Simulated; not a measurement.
The gradient vanishes at this geometry of H9Si4.

```xyz
13

Si    -3.8280     0.0002     0.0000
Si    -1.5882     0.0008     0.0000
Si     0.9137     0.0005     0.0000
Si     3.4443    -0.0013     0.0000
H     -4.6808     1.2328     0.0000
H     -4.6808    -1.2325     0.0000
H     -1.4758    -1.5358     0.0000
H     -1.4767     1.5375     0.0000
H      0.9392     1.5128     0.0000
H      0.9377    -1.5117     0.0000
H      4.9618    -0.0010     0.0000
H      3.2664    -1.5259     0.0000
H      3.2672     1.5234     0.0000
```
Charge 0, spin multiplicity 2.

### Question
Minimum or saddle, according to PBE/def2-TZVP, unrestricted as run?

### Answer
Saddle of order 3, 1382i, 607i, 526i cm⁻¹. Vibrational wavenumbers (cm⁻¹): 1382i, 607i, 526i, 60, 76, 118, 139, 141, 168, 175, 292, 323, 403, 435, 441, 479, 498, 584, 684, 686, 781, 796, 897, 1102, 1784, 1821, 1836, 1866, 1912, 2041, 2058, 2132, 2166. The lowest imaginary mode moves mainly H10, H9, H13, H12, H7. Stepping along it and relaxing lowers the energy by 169.5 kcal/mol: the bonds are kept (that point against this one: Si–Si 2.33/2.35/2.36 against 2.24/2.50/2.53 Å; sorted bond angles differing by up to 69°, perhaps another electronic state), and the point group is then Cs (minimum). At the final point <S²> = 0.75. At the first point: <S²> is 1.75 against 0.75 for a pure state, so the energy is that of a mixture of spin states. So large a drop along so stiff a mode may mean that the electronic configuration changes on the way.
